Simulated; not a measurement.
Single points on (H2In-mu-OEt)2 (C4H14In2O2).

```yaml
crystal:
  periodic: [false, false, false]
  atoms:
    - {symbol: In, position_ang: [-1.266242, -1.130985, -0.573702]}
    - {symbol: H, position_ang: [-1.094011, -2.678762, -1.317167]}
    - {symbol: H, position_ang: [-2.583784, -0.088304, -0.133277]}
    - {symbol: O, position_ang: [0.273293, 0.161756, -1.483047]}
    - {symbol: C, position_ang: [-0.102871, 1.389804, -2.099077]}
    - {symbol: C, position_ang: [1.074724, 2.018987, -2.830416]}
    - {symbol: In, position_ang: [1.783159, 0.169940, 0.124544]}
    - {symbol: H, position_ang: [3.019404, -0.941215, -0.338227]}
    - {symbol: H, position_ang: [1.716241, 1.735915, 0.872801]}
    - {symbol: O, position_ang: [0.201381, -1.042200, 1.069055]}
    - {symbol: C, position_ang: [-0.232195, -0.760784, 2.395029]}
    - {symbol: C, position_ang: [-1.169790, -1.845899, 2.907310]}
    - {symbol: H, position_ang: [-0.925439, 1.191419, -2.825581]}
    - {symbol: H, position_ang: [-0.512177, 2.110246, -1.348563]}
    - {symbol: H, position_ang: [1.895737, 2.268521, -2.123459]}
    - {symbol: H, position_ang: [0.775139, 2.960450, -3.332581]}
    - {symbol: H, position_ang: [1.477763, 1.325911, -3.594581]}
    - {symbol: H, position_ang: [0.660099, -0.700337, 3.061712]}
    - {symbol: H, position_ang: [-0.737269, 0.235506, 2.453713]}
    - {symbol: H, position_ang: [-1.485849, -1.641390, 3.950209]}
    - {symbol: H, position_ang: [-2.091434, -1.901167, 2.287659]}
    - {symbol: H, position_ang: [-0.675889, -2.837415, 2.877635]}
basis:
  gaussian: {orbitals: def2-TZVP, initial_orbitals: start.molden}
hamiltonian: {xc: pbe}
correlation: {method: rpa}
scf: {omitted_lower_state_checks: [starts]}
```

The file start.molden holds the orbitals of an earlier run on this structure, at another level or in another basis.

```sh
$ dft run in.yaml --threads 2 --pin off --events-out ev --progress --plain --max-ram 32768MiB --backend cuda --devices 0, --max-vram 18GiB
```

It prints (some lines left out):

```
Functional definition: PBE
2876 factors; integrals over basis functions are off by at most 1.2e-3 eV
mean field evaluation 1: about -18811.6311 eV, gradient 1.2e1 eV
mean field evaluation 2: about -18811.8727 eV, gradient 2.5e-1 eV
mean field evaluation 4: about -18811.8658 eV, gradient 5.8e-4 eV
mean field -18811.86576470 eV, -691.3233157123 hartree, gradient 3.6e-6 eV, S^2 0.000000; 0 other end points of the search recorded, 0 dependent functions left out
14 core orbitals not correlated: weight in the atoms' cores, before any rotation towards them, 1.000 or more for the frozen orbitals, at most 0.000 for the correlated occupied ones
reference -18715.81268808 eV, -687.7934302535 hartree; 34, 34 occupied and 322, 322 virtual orbitals, 2876 factors
Total energy: -18790.70436114 eV, -690.5456484752 hartree
Checks for a lower state left out: starts
```

It took 7 s on 2 threads of AMD EPYC 7R13 on a shared host and a share (18 GiB) of an NVIDIA H100 80GB HBM3, peak host memory 1.9 GiB.

As the first input, with `gaussian: {orbitals: def2-SVP, initial_orbitals: start.molden}`, `hamiltonian: {xc: pbe0, dispersion: d4}`, `output: {orbitals: {seedname: orbitals}}` and without the key `correlation` (abridged; 4.4 s):

```
Functional definition: PBE0
mean field -18802.88845846 eV, -690.9934057928 hartree, gradient 9.9e-6 eV, S^2 0.000000
Total energy: -18803.39800527 eV, -691.0121312927 hartree
Checks for a lower state left out: starts
```

The first input with `gaussian: {orbitals: def2-SVP, initial_orbitals: start.molden}`, `hamiltonian: {xc: pbe, dispersion: d4}`, `output: {orbitals: {seedname: orbitals}}` and without the key `correlation` (abridged; 3.6 s):

```
Functional definition: PBE
mean field -18801.84697552 eV, -690.9551320007 hartree, gradient 1.8e-5 eV, S^2 0.000000
Total energy: -18802.43575023 eV, -690.9767690724 hartree
Checks for a lower state left out: starts
```

Geometry: PBE-D4/def2-SVP.

In the def2 sets In takes a core potential; there is no spin–orbit coupling. Correlated methods freeze 14 core orbitals; core or outer-core shells of In are correlated, in sets that lack core-valence functions.
